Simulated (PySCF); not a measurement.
Compound: C₄H₁₃AlGeO₂.
Cartesian coordinates in Å at the PBE0-D3(BJ)/def2-SVP level; atoms count from 1:
```xyz
21
C4H13AlGeO2 angstrom
Al    -0.0192   -1.2741   -2.1370
O     -0.4373   -0.1689   -0.5603
C     -1.7744   -0.0503   -0.0333
C     -1.6668    0.9997    1.0615
C     -0.4629    1.8223    0.6139
C      0.4804    0.7499    0.1036
O      1.1111    0.1364    1.1428
Ge     2.4227   -1.1002    0.9370
H     -0.8750   -0.5348   -3.2772
H      1.5707   -1.0214   -2.1237
H     -0.5375   -2.7132   -1.6501
H     -2.4271    0.2647   -0.8629
H     -2.0988   -1.0386    0.3212
H     -2.5879    1.5900    1.1598
H     -1.4517    0.5262    2.0300
H     -0.7290    2.5015   -0.2108
H      0.0045    2.4022    1.4196
H      1.1734    1.0793   -0.6899
H      2.9563   -1.2208    2.3702
H      3.4642   -0.5174   -0.0281
H      1.8028   -2.4102    0.4374
```

All values: PBE0/pcSseg-1 (PySCF, non-relativistic), on one gas-phase PBE0-D3(BJ)/def2-SVP geometry that isn't relaxed in the solvent. The solvent is an IEF-PCM continuum (van der Waals radii × 1.2). Specific hydrogen bonds and non-electrostatic terms are outside this model. Spin–orbit coupling is left out although an atom past zinc is present.

Gas phase at PBE0/pcSseg-1: HOMO -7.25 eV, LUMO 0.01 eV, dipole 4.58 D.

Task: What does the continuum do to the energy, the frontier levels and the dipole at PBE0/pcSseg-1 in benzene and water?

Result: 
```csv
solvent,ε,E(solvent) − E(gas) (kcal/mol),polarisation term (kcal/mol),distortion of the solute (kcal/mol),HOMO (eV),LUMO (eV),dipole (D)
benzene,2.271,-3.81,-4.04,0.23,-7.53,0.09,5.01
water,78.36,-8.12,-9.18,1.06,-7.85,0.09,5.48
```

Polarisation term: ½ Σ q·V over the induced surface charges. Distortion: the rise of the solute's own energy as its density leaves the gas-phase optimum. From benzene to water the lowering changes by a factor 2.13, Onsager's factor (ε − 1)/(2ε + 1) by 2.14 and ε itself by 34.5.

Task: Which radius a makes the point-dipole formula ΔE = −[(ε − 1)/(2ε + 1)]·μ²/a³ give the value in water, with the gas-phase dipole?

Result: μ = 1.803 au and |ΔE| = 0.01294 Eh give a = 2.63 Å; the farthest nucleus lies 3.98 Å from the centroid of the nuclei, so such a sphere wouldn't even hold the nuclei. The formula assumes a rigid point dipole at the centre of a sphere.

Task: Give the dipole vector in the frame of the coordinates (D, pointing from negative to positive charge), gas and water.

Result: Gas (-0.52, 2.68, 3.68), solvent (-0.67, 3.37, 4.26). Its length changes by +19 % and its direction by 2°.

Task: Which Mulliken charges (PBE0/pcSseg-1) respond most in benzene (means over atoms taken as equivalent)?

Result: 
```csv
atoms,environment,gas (e),solvent (e),change
Al1,aluminium bonded to O and 3 H,+0.738,+0.795,+0.057
H9/H10/H11,Al–H hydrogen,-0.288,-0.313,-0.025
H18,methine hydrogen,+0.138,+0.144,+0.006
H14,methylene hydrogen,+0.143,+0.149,+0.006
O2,oxygen bonded to Al and 2 C,-0.710,-0.716,-0.006
O7,oxygen bonded to C and Ge,-0.702,-0.707,-0.005
H16,methylene hydrogen,+0.137,+0.142,+0.005
H12,methylene hydrogen,+0.145,+0.150,+0.005
```

Task: Which Mayer bond orders change most in benzene?

Result: 
| bond | length (Å) | gas | solvent | change |
| --- | --- | --- | --- | --- |
| Al1–H9 | 1.606 | 0.882 | 0.865 | -0.017 |
| Al1–H11 | 1.605 | 0.885 | 0.869 | -0.016 |
| Al1–O2 | 1.970 | 0.266 | 0.280 | +0.014 |
| O2–C3 | 1.442 | 0.784 | 0.776 | -0.008 |
| C6–O7 | 1.362 | 1.011 | 1.005 | -0.006 |
| C6–O2 | 1.459 | 0.730 | 0.726 | -0.004 |
| C5–C6 | 1.517 | 1.023 | 1.026 | +0.003 |
| Al1–H10 | 1.610 | 0.822 | 0.824 | +0.002 |

Task: How do the nuclear quadrupole coupling constants eQVzz/h respond in benzene?

Result: 
```csv
nucleus,Q (barn),gas (MHz),solvent (MHz),η gas,η solvent
27Al at Al1,0.1466,32.55,31.35,0.05,0.03
17O at O2,-0.0256,11.82,11.77,0.72,0.70
17O at O7,-0.0256,-10.21,-10.16,0.53,0.54
73Ge at Ge8,-0.196,-92.44,-92.25,0.08,0.06
```

Time: 60 s wall; peak memory 1.4 GiB. Hardware: one thread of an Arm Neoverse V2, no GPU, shared host with 96 logical CPUs at a one-minute load of 82. This is the whole shielding run at PBE0/pcSseg-1 in water, SCF included.
